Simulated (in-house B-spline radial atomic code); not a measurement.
A calculation on Ac⁸⁺: its settings, and results tabulated from the run. All numbers are computed (scalar-relativistic (X2C) revTPSS, spin-polarised, spherical fractional occupations; Fermi nucleus of rms radius 5.66974 fm) with an all-electron radial atomic-structure program (B-spline basis), not measured.

Command:
```bash
python run_scf.py task.json out
```
Settings (nuclear radius in fm, mass in u):
```
Z                89
configuration    [Xe] 4f14 5d10 6s2 6p1
hamiltonian      x2c
method           revtpss,revtpss
spin_polarised   True
nucleus          fermi
rms_radius       5.66974
atomic_mass      227.02775
speed_of_light   137.035999084
```

Output (hartree, bohr):
```
 radial grid: 67 intervals, B-splines of order 8, outer radius 22.069 bohr

 iter        energy (Eh)    residual
    1      -25694.490395    1.47e-01
    2      -25694.494539    2.34e-03
    3      -25694.494593    7.40e-04
    4      -25694.494594    3.33e-04
    5      -25694.494594    4.27e-05
    6      -25694.494594    5.42e-06
    7      -25694.494594    2.04e-06
    8      -25694.494594    1.32e-06
    9      -25694.494594    4.42e-07

 total energy                    -25694.49459
 kinetic                           30953.6986
 electron-nucleus                 -65595.0658
 Hartree                            9397.4342
 exchange-correlation               -450.5616

 orbital      occ     eigenvalue          <r>       <r^2>       <1/r>       r_max
 1s up      1.000     -3921.3896     0.013407 0.000258268     132.415    0.007554
 1s down    1.000     -3921.3877     0.013407 0.000258268     132.415    0.007554
 2s up      1.000      -726.5029    0.0592111  0.00422562     31.5246     0.05057
 2s down    1.000      -726.5021    0.0592111  0.00422562     31.5245     0.05057
 2p up      3.000      -615.0266     0.054831  0.00370023     23.6941      0.0422
 2p down    3.000      -615.0251    0.0548311  0.00370024     23.6941      0.0422
 3s up      1.000      -183.9160     0.154589   0.0275038     11.1763      0.1437
 3s down    1.000      -183.9149     0.154589   0.0275038     11.1762      0.1437
 3p up      3.000      -152.5067     0.157633   0.0289463     9.13282      0.1449
 3p down    3.000      -152.5054     0.157633   0.0289463      9.1328      0.1449
 3d up      5.000      -121.9376     0.144162   0.0243087     8.30981      0.1186
 3d down    5.000      -121.9364     0.144162   0.0243086     8.30981      0.1186
 4s up      1.000       -48.3857     0.337664    0.128834     4.68598       0.321
 4s down    1.000       -48.3843     0.337664    0.128832     4.68591       0.321
 4p up      3.000       -38.0343     0.361024    0.148186     3.95744      0.3401
 4p down    3.000       -38.0328     0.361017    0.148178     3.95747      0.3401
 4d up      5.000       -26.5878     0.377341    0.164049     3.51783       0.345
 4d down    5.000       -26.5858     0.377323    0.164032     3.51796       0.345
 5s up      1.000       -13.1019     0.714714    0.570916     2.01748      0.6753
 5s down    1.000       -13.0974     0.714808    0.571018     2.01699      0.6755
 5p up      3.000        -9.9507     0.799743     0.71742     1.70366      0.7461
 5p down    3.000        -9.9464     0.799449    0.716682     1.70385      0.7463
 4f up      7.000       -14.5469     0.378713    0.168741     3.15396      0.3021
 4f down    7.000       -14.5444     0.378678    0.168707     3.15418       0.302
 5d up      5.000        -6.3686     0.945833     1.01326      1.3943      0.8527
 5d down    5.000        -6.3588     0.943267     1.00712     1.39757      0.8523
 6s up      1.000        -4.6603      1.48777     2.45303    0.906247       1.417
 6s down    1.000        -4.6072      1.48351     2.44179    0.911609       1.411
 6p up      1.000        -3.7517      1.70133     3.21018     0.76998       1.619

 Slater integrals (Eh)
   F0(6s up,6s up)               0.603089
   F0(6s up,6s down)             0.603924
   F0(6s up,6p up)               0.559765
   G1(6s up,6p up)               0.363147
   F0(6s down,6s down)           0.604767
   F0(6s down,6p up)             0.560339
   F0(6p up,6p up)               0.527396
   F2(6p up,6p up)               0.291857
```

Cost of the run: 0.41 s on 1 thread of Intel(R) Xeon(R) 6975P-C, with other jobs on the host.

One-electron X2C: radii and densities carry no picture-change correction, so inner-shell <1/r> comes out high (for 1s by about 2 % at Z = 33, 5 % at 54, 10 % at 75, 30 % at 118) and <r> low.
